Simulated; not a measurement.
Values are calculated unless marked as measured or tabulated.
Bk, configuration [Rn] 5f9 7s2. Level of theory: scalar-relativistic Kohn-Sham, r2SCAN, spin-polarised, spherical densities, finite nucleus; open shells are filled with parallel spins first (spin-orbit coupling, left out, can overturn this in heavy ions); meta-GGA in the generalised Kohn-Sham scheme; Fermi nuclear charge, rms radius 5.82 fm (estimated from 0.836 A^(1/3) + 0.57 fm) (a radial shooting solver on a logarithmic mesh with Libxc functionals).

Normalised radial functions P(r) = r R(r), r in bohr:

| r | 7s down | 5f down |
|---|---|---|
| 0.001661 | 0.0285 | 0.0000 |
| 0.002728 | 0.0350 | 0.0000 |
| 0.004516 | 0.0383 | 0.0000 |
| 0.007415 | 0.0323 | 0.0001 |
| 0.01227 | 0.0090 | 0.0004 |
| 0.02032 | -0.0311 | 0.0021 |
| 0.03337 | -0.0567 | 0.0110 |
| 0.05523 | -0.0092 | 0.0495 |
| 0.0907 | 0.0760 | 0.1690 |
| 0.1501 | -0.0021 | 0.3936 |
| 0.2465 | -0.1044 | 0.4623 |
| 0.4081 | 0.1178 | -0.0615 |
| 0.6702 | 0.0180 | -0.8026 |
| 1.109 | -0.2436 | -0.8848 |
| 1.822 | 0.1278 | -0.5111 |
| 3.016 | 0.5279 | -0.2005 |
| 4.952 | 0.4356 | -0.0636 |
| 8.197 | 0.1207 | -0.0126 |
| 13.46 | 0.0083 | -0.0012 |

7s down: eigenvalue -3.872 eV, 6 radial nodes at r = 0.0139, 0.0580, 0.149, 0.325, 0.686, 1.62 bohr, <r> = 4.15 bohr, 90 % of the charge inside 6.14 bohr. 5f down: eigenvalue -1.413 eV, 1 radial node at r = 0.392 bohr, <r> = 1.31 bohr, 90 % of the charge inside 2.18 bohr.

Time and hardware: the run behind this took 0.37 s (wall time) on one thread (processor not recorded).
